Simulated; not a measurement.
H, 1 electrons, occupied as 2p1 (not the ground configuration). Method: non-relativistic Kohn-Sham, BLYP, spin-polarised, spherical densities, point nucleus; open shells are filled with parallel spins first; computed with a radial shooting solver on a logarithmic mesh with Libxc functionals.

Normalised radial functions P(r) = r R(r), r in bohr:

r	1s up	2p up
0.06627	0.1032	0.0008
0.07295	0.1129	0.0009
0.07966	0.1225	0.0011
0.08768	0.1338	0.0013
0.09652	0.1460	0.0016
0.1054	0.1581	0.0019
0.116	0.1723	0.0023
0.1277	0.1875	0.0028
0.1395	0.2025	0.0033
0.1535	0.2199	0.0039
0.1676	0.2370	0.0047
0.1845	0.2567	0.0056
0.2031	0.2776	0.0067
0.2218	0.2978	0.0080
0.2441	0.3210	0.0095
0.2687	0.3453	0.0114
0.2935	0.3684	0.0135
0.323	0.3945	0.0161
0.3556	0.4212	0.0192
0.3883	0.4462	0.0226
0.4274	0.4738	0.0269
0.4705	0.5013	0.0320
0.5137	0.5262	0.0374
0.5655	0.5527	0.0443
0.6225	0.5779	0.0523
0.6797	0.5996	0.0609
0.7482	0.6212	0.0716
0.8236	0.6400	0.0840
0.8994	0.6544	0.0970
0.99	0.6662	0.1131
1.081	0.6732	0.1299
1.19	0.6758	0.1503
1.31	0.6727	0.1732
1.43	0.6644	0.1962
1.575	0.6488	0.2236
1.733	0.6261	0.2528
1.893	0.5987	0.2808
2.083	0.5615	0.3119
2.293	0.5172	0.3424
2.504	0.4711	0.3688
2.756	0.4166	0.3949
3.034	0.3596	0.4168
3.313	0.3069	0.4320
3.647	0.2512	0.4423
4.015	0.1991	0.4448
4.384	0.1561	0.4395
4.826	0.1154	0.4253
5.312	0.0819	0.4024
5.801	0.0574	0.3744
6.385	0.0372	0.3376
6.972	0.0238	0.2997
7.675	0.0138	0.2558
8.448	0.0075	0.2116
9.225	0.0041	0.1727
10.15	0.0019	0.1338
11.18	0.0008	0.0998
12.21	0.0004	0.0737
13.44	0.0001	0.0507
14.79	0.0000	0.0333
16.15	0.0000	0.0217
17.78	0.0000	0.0129

1s up (empty): eigenvalue -9.666 eV, 0 radial nodes, <r> = 1.74 bohr, 90 % of the charge inside 3.07 bohr. 2p up: eigenvalue -1.560 eV, 0 radial nodes, <r> = 5.02 bohr, 90 % of the charge inside 8.06 bohr.

Run time: the run behind this took 0.03 s of wall time on one thread (processor not recorded).
